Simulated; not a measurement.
Results of a calculation; reference values are marked as such.
Species: Db+. Configuration: [Rn] 5f14 6d2 7s2.

Code: a radial shooting solver on a logarithmic mesh with Libxc functionals. Model: scalar-relativistic Kohn-Sham, r2SCAN, spin-polarised, spherical densities, finite nucleus; open shells are filled with parallel spins first (spin-orbit coupling, left out, can overturn this in heavy ions); meta-GGA in the generalised Kohn-Sham scheme; Fermi nuclear charge, rms radius 5.96 fm (estimated from 0.836 A^(1/3) + 0.57 fm).

Energy parts (hartree):
| part | energy |
|---|---|
| total | -39452.8935 |
| kinetic | 49661.7168 |
| electron-nucleus | -102830.7423 |
| Hartree | 14319.1086 |
| exchange-correlation | -602.9766 |

Orbitals (lengths in bohr, moments of r in powers of bohr):
1s down: occ. 1; eigenvalue (hartree) -5946.187; <r> 0.01105
1s up: occ. 1; eigenvalue (hartree) -5946.187; <r> 0.01105
2s up: occ. 1; eigenvalue (hartree) -1175.335; <r> 0.04633
2s down: occ. 1; eigenvalue (hartree) -1175.333; <r> 0.04633
2p up: occ. 3; eigenvalue (hartree) -921.1078; <r> 0.04520
2p down: occ. 3; eigenvalue (hartree) -921.1060; <r> 0.04520
3s down: occ. 1; eigenvalue (hartree) -309.8320; <r> 0.1202
3s up: occ. 1; eigenvalue (hartree) -309.8319; <r> 0.1202
3p down: occ. 3; eigenvalue (hartree) -241.0876; <r> 0.1278
3p up: occ. 3; eigenvalue (hartree) -241.0876; <r> 0.1278
3d up: occ. 5; eigenvalue (hartree) -193.3076; <r> 0.1173
3d down: occ. 5; eigenvalue (hartree) -193.3067; <r> 0.1173
4s up: occ. 1; eigenvalue (hartree) -85.54055; <r> 0.2571
4s down: occ. 1; eigenvalue (hartree) -85.53943; <r> 0.2571
4p up: occ. 3; eigenvalue (hartree) -63.17462; <r> 0.2832
4p down: occ. 3; eigenvalue (hartree) -63.17385; <r> 0.2832
4d up: occ. 5; eigenvalue (hartree) -44.87641; <r> 0.2925
4d down: occ. 5; eigenvalue (hartree) -44.87528; <r> 0.2925
4f up: occ. 7; eigenvalue (hartree) -27.01129; <r> 0.2806
4f down: occ. 7; eigenvalue (hartree) -27.01019; <r> 0.2806
5s up: occ. 1; eigenvalue (hartree) -20.78675; <r> 0.5173
5s down: occ. 1; eigenvalue (hartree) -20.78305; <r> 0.5173
5p up: occ. 3; eigenvalue (hartree) -13.55537; <r> 0.5904
5p down: occ. 3; eigenvalue (hartree) -13.55272; <r> 0.5905
5d up: occ. 5; eigenvalue (hartree) -7.11527; <r> 0.6751
5d down: occ. 5; eigenvalue (hartree) -7.11348; <r> 0.6751
6s up: occ. 1; eigenvalue (hartree) -3.47079; <r> 1.116
6s down: occ. 1; eigenvalue (hartree) -3.45500; <r> 1.110
6p up: occ. 3; eigenvalue (hartree) -1.73334; <r> 1.414
6p down: occ. 3; eigenvalue (hartree) -1.69186; <r> 1.401
5f up: occ. 7; eigenvalue (hartree) -1.21025; <r> 0.8991
5f down: occ. 7; eigenvalue (hartree) -1.20173; <r> 0.8932
7s up: occ. 1; eigenvalue (hartree) -0.51664; <r> 2.863
7s down: occ. 1; eigenvalue (hartree) -0.47174; <r> 2.975
6d up: occ. 2; eigenvalue (hartree) -0.41558; <r> 2.254
6d down: occ. 0; eigenvalue (hartree) -0.35475; <r> 2.300

The highest occupied level is 6d up at -11.309 eV. The spin density at the nucleus is 30.10 e/bohr^3 (1s 0.51, 2s -3.75, 3s 2.09, 4s 3.55, 5s 1.08, 6s -73.35, 7s 99.97). Spin moment in Bohr magnetons: 2. The electron density at the nucleus is 2.136e+07 e/bohr^3 (large components only). Summed over all electrons, <r^2> = 71.93 bohr^2, which gives a Langevin (diamagnetic) susceptibility term of -57 x 10^-6 cm^3/mol.

The run behind this took 0.39 s (wall time) on one thread (processor not recorded).
